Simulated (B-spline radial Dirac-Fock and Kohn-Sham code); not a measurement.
## Auger parameter of berkelium: the M5 level and its strongest M5-NN line

The computed values come from a B-spline atomic structure program: Dirac-Fock energy differences between relaxed states, corrected for Breit and QED terms. The modified Auger parameter α′ is the binding energy plus the kinetic energy of the Auger electron; it does not depend on the energy zero. For free ions it tends to fall with charge, since less charge screens the final holes.

```
            species  configuration  binding 3d5/2 (eV)  Auger line  kinetic (eV)  α′ (eV)
               Bk³⁺   [Rn] 5f7 7s1              4174.8    N6N7 J=6        3025.7   7200.5
               Bk³⁺   [Rn] 5f7 7p1              4176.2    N6N7 J=6        3024.3   7200.6
               Bk⁴⁺       [Rn] 5f7              4184.6    N6N7 J=6        3015.1   7199.8
Bk⁴⁺ (Watson 2.2 Å)       [Rn] 5f7              4158.5    N6N7 J=6        3041.3   7199.8
               Bk⁵⁺       [Rn] 5f6              4205.2    N6N7 J=6        2993.4   7198.6
               Bk⁶⁺       [Rn] 5f5              4227.2    N6N7 J=6        2970.6   7197.8
               Bk⁷⁺       [Rn] 5f4              4250.5    N6N7 J=6        2946.7   7197.2
```

Cost: of two of the runs behind this, the shorter took 54 s of wall time and the longer 55 s, on one thread of Arm Neoverse V2. The hosts were shared with other jobs.
